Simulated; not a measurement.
Reactions of CH$_{9}$AlBNSi, SMILES `C[SiH2]B[NH][AlH2]`.

Program: an electronic-structure code. Geometries: PBE0-D4/def2-TZVP. ΔE: electronic, gas phase. CCSD(T)/CBS is the MP2 limit (def2-TZVPP, def2-QZVPP) plus CCSD(T) − MP2 in def2-TZVPP, frozen cores. This one scheme is used for every species, atoms too. DFT in def2-TZVPP. Open shells (•) are unrestricted, without spin–orbit coupling. Spin–orbit coupling would lower the free atoms: a little for Al, B, C, Si. For Br, Se outer-core shells are correlated without core-valence functions, so the limit isn't a true one: a few kJ/mol of doubt a bond, and 10 to 20 or more in all where bonds break to atoms. Scalar relativity is left out up to krypton. One conformer a species, not always the lowest.

```json
{"reaction": "`C[SiH2]B[NH][AlH2]` + HCl → `C[SiH2]BCl` + `[NH2][AlH2]`", "CCSD(T)/CBS(def2) (kcal/mol)": "4.6"}
{"reaction": "`C[SiH2]B[NH][AlH2]` + `C[SeH]` → `C[Se][AlH2]` + `C[SiH2]BN`", "CCSD(T)/CBS(def2) (kcal/mol)": "-12.7"}
{"reaction": "`C[SiH2]B[NH][AlH2]` + PH₃ → `C[SiH2]P` + `B[NH][AlH2]`", "CCSD(T)/CBS(def2) (kcal/mol)": "-12.4"}
{"reaction": "`C[SiH2]B[NH][AlH2]` → Al• + B• + C• + 9 H• + N• + Si•", "CCSD(T)/CBS(def2) (kcal/mol)": "1129.0"}
{"reaction": "`C[SiH2]B[NH][AlH2]` + HBr → `C[SiH2]BBr` + `[NH2][AlH2]`", "CCSD(T)/CBS(def2) (kcal/mol)": "?"}
{"reaction": "`C[SiH2]B[NH][AlH2]` → `B[NH][AlH2]` + `C[SiH]`", "CCSD(T)/CBS(def2) (kcal/mol)": "48.7"}
{"reaction": "`C[SiH2]B[NH][AlH2]` + H₂O → `OB[NH][AlH2]` + `C[SiH3]`", "CCSD(T)/CBS(def2) (kcal/mol)": "-35.2"}
{"reaction": "`C[SiH2]B[NH][AlH2]` + H₂O → `C[SiH2]BO` + `[NH2][AlH2]`", "CCSD(T)/CBS(def2) (kcal/mol)": "?"}
{"reaction": "`C[SiH2]B[NH][AlH2]` + HBr → `C[SiH2]Br` + `B[NH][AlH2]`", "CCSD(T)/CBS(def2) (kcal/mol)": "?"}
{"reaction": "`C[SiH2]B[NH][AlH2]` + `OCO` → `C[SiH2]OCO` + `B[NH][AlH2]`", "CCSD(T)/CBS(def2) (kcal/mol)": "-29.0"}
```

**Question.** Fill in the missing values. (Estimate.)

**Answer.** The program gave: `C[SiH2]B[NH][AlH2]` + HBr → `C[SiH2]BBr` + `[NH2][AlH2]`: +5.1 kcal/mol; `C[SiH2]B[NH][AlH2]` + H₂O → `C[SiH2]BO` + `[NH2][AlH2]`: -4.2 kcal/mol; `C[SiH2]B[NH][AlH2]` + HBr → `C[SiH2]Br` + `B[NH][AlH2]`: -31.5 kcal/mol.

Largest T1 diagnostic: 0.018, for Al•.

Wall times of runs on species here (2 to 14 atoms): PBE0-D4/def2-TZVPP single point (20 runs), 0.2 to 4.2 s each on 2 to 4 threads; PBE0-D4/def2-TZVP relaxation (20 runs), 0.65 to 41 s each on 2 to 4 threads; CCSD(T)/def2-TZVPP single point (20 runs), 0.25 s to 13 min each on 2 to 4 threads, plus one NVIDIA H100 GPU for one of the runs; PBE0-D4/def2-TZVP vibrational analysis (16 runs), 0.8 s to 3.2 min each on 2 to 4 threads. They ran on various AMD EPYC, Arm Neoverse and Intel Xeon processors (where recorded). Some hosts and some GPUs were shared, and the program was a development build.
